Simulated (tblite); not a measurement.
C4H9FOSi.
Structure used (GFN2-xTB), in Å, numbered top down from 1:
```xyz
16
C4H9FOSi angstrom
F      2.8330   -0.9544    0.1451
C      2.1179    0.2154    0.1135
C      0.7156   -0.0348   -0.4359
C     -0.1395   -0.9163    0.4812
C     -1.6023   -0.6405    0.1347
Si    -1.5343    1.2052   -0.3396
O      0.0847    1.2136   -0.5961
H      2.6621    0.9148   -0.5280
H      2.0756    0.6002    1.1373
H      0.8078   -0.5058   -1.4246
H      0.0503   -0.6209    1.5155
H      0.1359   -1.9647    0.3663
H     -1.9083   -1.2517   -0.7149
H     -2.2549   -0.8946    0.9657
H     -1.8263    2.1254    0.7532
H     -2.2249    1.5181   -1.5850
```

Method: GFN2-xTB as coded in tblite; computed harmonic values from a numerical Hessian at the method's own geometry, unscaled. This tight-binding method is rough: wavenumbers can miss measured ones by several per cent, in bad cases by 10 to 20. Modes of hydrogen on silicon can be 10 to 20 % off. One conformer, not necessarily the lowest.

Harmonic wavenumbers (cm⁻¹): 56.9, 97.8, 155.0, 210.3, 364.1, 420.6, 441.8, 488.3, 564.9, 576.6, 670.1, 721.0, 783.5, 795.3, 835.2, 870.5, 926.0, 1003.3, 1042.7, 1052.7, 1094.3, 1113.0, 1146.3, 1167.9, 1204.6, 1261.1, 1274.8, 1286.1, 1324.0, 1342.5, 1448.8, 1476.7, 1491.0, 2295.7, 2314.4, 2883.9, 2953.6, 2962.4, 2971.3, 2986.4, 2999.1, 3027.5.

A = 4965, B = 1331, C = 1113 MHz; mass 120.041 u (most abundant isotopes); point group C1, symmetry number 1.

Question: Zero-point energy?

Answer: ½Σν̃ = 27051 cm⁻¹ = 77.34 kcal/mol.

Question: What is S at 200 K and 1 bar for an ideal gas of classical rigid rotors and harmonic oscillators?

Answer: Translation 38.31, rotation 26.98, vibration 12.06: S = 77.3 cal/(mol K).

Question: And Cp and H(200 K) − H(0)?

Answer: Cp = 22.25 cal/(mol K), of which vibrations give 14.30 (their classical limit is 42 R = 83.5); H(200 K) − H(0) = 2.94 kcal/mol without the zero-point energy, 1.35 from vibrations.

Question: Which modes carry the vibrational entropy at 200 K?

Answer: 56.9 cm⁻¹: 3.78; 97.8 cm⁻¹: 2.73; 155.0 cm⁻¹: 1.87; 210.3 cm⁻¹: 1.34; 364.1 cm⁻¹: 0.56; 420.6 cm⁻¹: 0.41 cal/(mol K); the other 36 give 1.37 together.

Question: How do the functions run with temperature in this model?

Answer: 
```json
{"T (K)": "50", "S (cal/(mol K))": "56.1", "Cp (cal/(mol K))": "11.3", "H − H(0) (kcal/mol)": "0.46", "G − H(0) (kcal/mol)": "-2.34", "ln q(vib)": "0.29"}
{"T (K)": "100", "S (cal/(mol K))": "65.0", "Cp (cal/(mol K))": "14.6", "H − H(0) (kcal/mol)": "1.11", "G − H(0) (kcal/mol)": "-5.39", "ln q(vib)": "1.04"}
{"T (K)": "298.15", "S (cal/(mol K))": "87.9", "Cp (cal/(mol K))": "31.3", "H − H(0) (kcal/mol)": "5.56", "G − H(0) (kcal/mol)": "-20.65", "ln q(vib)": "4.40"}
{"T (K)": "373.15", "S (cal/(mol K))": "95.7", "Cp (cal/(mol K))": "38.1", "H − H(0) (kcal/mol)": "8.16", "G − H(0) (kcal/mol)": "-27.53", "ln q(vib)": "5.78"}
{"T (K)": "500", "S (cal/(mol K))": "108.2", "Cp (cal/(mol K))": "47.9", "H − H(0) (kcal/mol)": "13.64", "G − H(0) (kcal/mol)": "-40.47", "ln q(vib)": "8.21"}
{"T (K)": "750", "S (cal/(mol K))": "130.4", "Cp (cal/(mol K))": "61.3", "H − H(0) (kcal/mol)": "27.42", "G − H(0) (kcal/mol)": "-70.37", "ln q(vib)": "13.08"}
{"T (K)": "1000", "S (cal/(mol K))": "149.3", "Cp (cal/(mol K))": "69.7", "H − H(0) (kcal/mol)": "43.87", "G − H(0) (kcal/mol)": "-105.39", "ln q(vib)": "17.74"}
```

q(vib) and H(0) count from the zero-point level.

Hindered rotation and anharmonicity are outside this model. Other conformers, if any are populated, would add a mixing term that is left out. The structure is chiral; the term R ln 2 for an equal mix with its mirror image is left out.

Cost: the GFN2-xTB harmonic vibrations run behind this (16 atoms in its input) took 1.7 s of wall time on one thread of Intel Xeon at 2.5 GHz, with a peak memory of 0.18 GiB. The host was shared, so the time is rough.
